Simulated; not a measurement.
Reaction (hydrogenolysis of a C–F bond): `FC[S][GaH2]` + H₂ → `C[S][GaH2]` + H–F

Calculated with an electronic-structure code (gas phase, PBE0-D4/def2-TZVP geometries, no zero-point term in ΔE). CCSD(T)/CBS adds triple-zeta CCSD(T) − MP2 to the extrapolated MP2 energy (def2 sets, frozen cores). This one scheme is used for every species. DFT in def2-TZVPP. HSE06 is defined as in plane-wave codes. For Ga outer-core shells are correlated without core-valence functions, which leaves a few kJ/mol of doubt a bond. Scalar relativity is left out up to krypton. Each species was taken in one conformer, which may not be the lowest.

`FC[S][GaH2]`:

Cartesian coordinates in Å:
```
F -0.548 -1.916 0.402
C 0.437 -1.028 0.763
S -0.241 0.601 1.146
Ga -0.526 1.402 -0.885
H 1.157 -0.971 -0.055
H 0.917 -1.401 1.669
H 0.045 0.532 -2.050
H -1.242 2.782 -0.990
```

H₂:

Z-matrix (Å, degrees):
```
H
H 1 0.746
```

`C[S][GaH2]`:

```xyz
8

C    -0.690    0.886    0.813
S    -0.229   -0.871    0.888
Ga    0.863   -1.183   -0.977
H    -1.776    0.968    0.854
H    -0.330    1.355   -0.102
H    -0.261    1.400    1.672
H     1.011    0.063   -1.913
H     1.412   -2.619   -1.235
```

H–F:

Z-matrix (Å, degrees):
```
F
H 1 0.920
```

```
        level  ΔE (kJ/mol)
       PBE-D4        -92.3
     HSE06-D4       -100.9
          PBE        -93.6
HF/def2-QZVPP       -104.6
```

Question: What does CCSD(T)/CBS give? (Best estimate.)

Answer: The calculation gave: -107.5 kJ/mol. The listed levels differ from it by 15.2, 6.6, 13.9, 2.9 kJ/mol.

Largest T1 diagnostic among the species: 0.013.

At CCSD(T), def2-SVP lies +13.2 kJ/mol from the extrapolated value and def2-TZVPP +3.2 kJ/mol. From r2SCAN to r2SCAN0 (25 % exact exchange), in def2-TZVPP and without D4, ΔE moves by −8.0 kJ/mol. Leaving LDA and LC-ωPBE aside and taking each functional with its dispersion term where it has one, the values, not all of them listed here, spread over 21.0 kJ/mol, from PBE-QIDH to BLYP-D4.

CCSD(T)/CBS has its own doubt, a few kJ/mol and more with outer-core shells, so smaller differences from it don't rank the levels.

Wall times of runs on species here (2 to 8 atoms): BLYP-D4/def2-TZVPP single point (4 runs), 0.1 to 5 s each; PBE0-D4/def2-TZVPP single point (4 runs), 0.05 to 5.5 s each; LC-wPBE/def2-TZVPP single point (2 runs), 1.6 to 4.5 s each; PBE0-D4/def2-TZVP relaxation (4 runs), 0.15 to 83 s each. They ran on 2 to 4 threads of Arm Neoverse V2 (where recorded). Some hosts were shared, so the times are rough. The program was a development build.
